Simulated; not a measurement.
Reactions of `CCC(N)CN`.

Gas-phase electronic energies from the program, PBE0-D4/def2-TZVP geometries. CCSD(T)/CBS is the MP2 limit (def2-TZVPP, def2-QZVPP) plus CCSD(T) − MP2 in def2-TZVPP, frozen cores. This one scheme is used for every species. def2 core potentials past Kr. For Mg, Se, Te outer-core shells are correlated without core-valence functions, which leaves a few kJ/mol of doubt a bond. Scalar relativity is left out up to krypton. One conformer a species, not always the lowest.

Q: Order these by ΔE at CCSD(T)/CBS, lowest first. (Estimate.)
A. `CCC(N)CN` + `[OH][MgH]` → `C[O][MgH]` + `CC(N)CN`
B. `CCC(N)CN` + `C[SeH]` → `CC[Se]C` + `NCCN`
C. `CCC(N)CN` + `NC[TeH]` → `CNC[TeH]` + `CC(N)CN`
D. `CCC(N)CN` + `[AlH2][SiH3]` → `CC[SiH2][AlH2]` + `NCCN`
E. `CCC(N)CN` + `NBO` → `NBOCN` + `CCCN`

A: D (-0.14 eV), B (+0.09 eV), C (+0.23 eV), E (+0.47 eV), A (+0.59 eV).

Largest T1 diagnostic: 0.012, for `[AlH2][SiH3]`.

Wall-clock times of runs on species here: PBE0-D4/def2-TZVP vibrational analysis (12 runs), 4.2 s to 2.8 min each. They ran on 2 to 4 threads of various Arm Neoverse and Intel Xeon processors (where recorded). Some shared hosts; development build.
